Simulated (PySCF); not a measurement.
The aim was a calculation of CrO$_{3}$, triplet, geometry from GFN2-xTB (such geometries of metal compounds can be far from the true shape) (the multiplicity is a formal guess) with CAMB3LYP/6-31G** (PySCF).

PySCF was given this input:
```python
from pyscf import gto, scf, dft

mol = gto.Mole()
mol.atom = '''
    Cr   -0.000000    0.000000   -0.000000
    O    -1.069041   -1.123452   -0.134717
    O    -0.063695    1.250024   -0.925485
    O     1.132736   -0.126573    1.060202
'''
mol.basis = '6-31g**'
mol.charge = 0
mol.spin = 2
mol.verbose = 4
mol.build()

mf = dft.UKS(mol)
mf.xc = 'cambl3yp'
mf.kernel()
```

What the program printed (banner, timings and long lists left out):

```
[INPUT] Symbol           X                Y                Z      unit          X                Y                Z       unit  Magmom
[INPUT]  1 Cr     0.000000000000   0.000000000000   0.000000000000 AA    0.000000000000   0.000000000000   0.000000000000 Bohr   0.0
[INPUT]  2 O     -1.069041000000  -1.123452000000  -0.134717000000 AA   -2.020194705931  -2.123016594095  -0.254578234323 Bohr   0.0
[INPUT]  3 O     -0.063695000000   1.250024000000  -0.925485000000 AA   -0.120366105504   2.362203009133  -1.748913182393 Bohr   0.0
[INPUT]  4 O      1.132736000000  -0.126573000000   1.060202000000 AA    2.140560811435  -0.239188304765   2.003491416716 Bohr   0.0

nuclear repulsion = 233.493362962298
number of shells = 30
number of NR pGTOs = 178
number of NR cGTOs = 76
basis = 6-31g**
ecp = {}

******** <class 'pyscf.dft.uks.UKS'> ********
method = UKS
initial guess = minao
damping factor = 0
level_shift factor = 0
DIIS = <class 'pyscf.scf.diis.CDIIS'>
diis_start_cycle = 1
diis_space = 8
diis_damp = 0
SCF conv_tol = 1e-09
SCF conv_tol_grad = None
SCF max_cycles = 50
direct_scf = True
direct_scf_tol = 1e-13
number electrons alpha = 25  beta = 23
XC library pyscf.dft.libxc version 7.1.2
    S. Lehtola, C. Steigemann, M. J. T. Oliveira, and M. A. L. Marques,  SoftwareX 7, 1–5 (2018)
XC functionals = cambl3yp
Traceback (most recent call last):
  File "input.py", line 18, in <module>
  File "<string>", line 2, in kernel
  File "site-packages/pyscf/scf/hf.py", line 2089, in scf
  File "site-packages/pyscf/dft/uks.py", line 184, in dump_flags
  File "site-packages/pyscf/dft/rks.py", line 367, in dump_flags
  File "site-packages/pyscf/dft/libxc.py", line 301, in xc_reference
  File "site-packages/pyscf/dft/libxc.py", line 1435, in _get_xc
  File "site-packages/pyscf/dft/libxc.py", line 1426, in _get_system_xc
  File "site-packages/pyscf/dft/libxc.py", line 1279, in __init__
  File "site-packages/pyscf/dft/libxc.py", line 686, in parse_xc
  File "site-packages/pyscf/dft/libxc.py", line 637, in parse_token
KeyError: "LibXCFunctional: name 'CAMBL3YP' not found."
```

Q: What went wrong, and how is it mended?

A: The functional is misspelt as cambl3yp. The program stops before any SCF cycle: `KeyError: "LibXCFunctional: name 'CAMBL3YP' not found."`. Mend: type camb3lyp.
```diff
 mf = dft.UKS(mol)
-mf.xc = 'cambl3yp'
+mf.xc = 'camb3lyp'
 mf.kernel()
```
The mended run converges to -1269.92341 Eh.
